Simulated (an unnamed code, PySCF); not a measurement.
Energy difference 2 R1 → P1, each structure at its B3LYP-D3(BJ)/def2-TZVP stationary point, reached from a drawn start (curvature not checked).
R1, Br2Co (SMILES [Br][Co][Br]) (charge 0, multiplicity 4):
```xyz
3

Co     0.00000     0.00005    -0.00128
Br     2.24155    -0.00370     0.00897
Br    -2.24156     0.00365    -0.00769
```
P1, Br4Co2 (SMILES [Br][Co]1<-[Br][Co]([Br])<-[Br]1) (charge 0, multiplicity 7):
```xyz
6

Co     1.6484     0.0041    -0.0104
Co    -1.6484    -0.0051    -0.0021
Br    -0.0052     1.8202    -0.0251
Br     0.0052    -1.8213     0.0036
Br     3.9110     0.0130     0.0108
Br    -3.9110    -0.0109     0.0231
```

P less R. No zero-point or thermal terms; open shells are unrestricted; no spin–orbit coupling. One arrangement of each flexible species, with no search for the lowest. The spin states of the d-block species are the ones drawn and need not be the lowest.

Frozen-core correlation throughout. In cc and def2 sets filled d and f shells under p-block atoms count as core.

The values were computed with the unnamed code; PySCF for the D3/D4 terms. Each number belongs to the level named beside it.

```tsv
level	reaction energy (kcal/mol)
HF/def2-TZVPP	-27.28
BLYP/def2-TZVPP	-22.95
revPBE-D3(BJ)/def2-TZVPP	-31.57
B3LYP/def2-TZVPP	-25.40
B3LYP-D3(BJ)/def2-TZVPP	-31.56
PBE0/def2-TZVPP	-31.75
B2PLYP/def2-TZVPP	-29.44
MP2/def2-QZVPP	…
CCSD(T)/def2-SVP	…
```

Q: Fill in the missing entries.

A: 
- MP2/def2-QZVPP, reaction energy (kcal/mol): -34.87
- CCSD(T)/def2-SVP, reaction energy (kcal/mol): -34.68
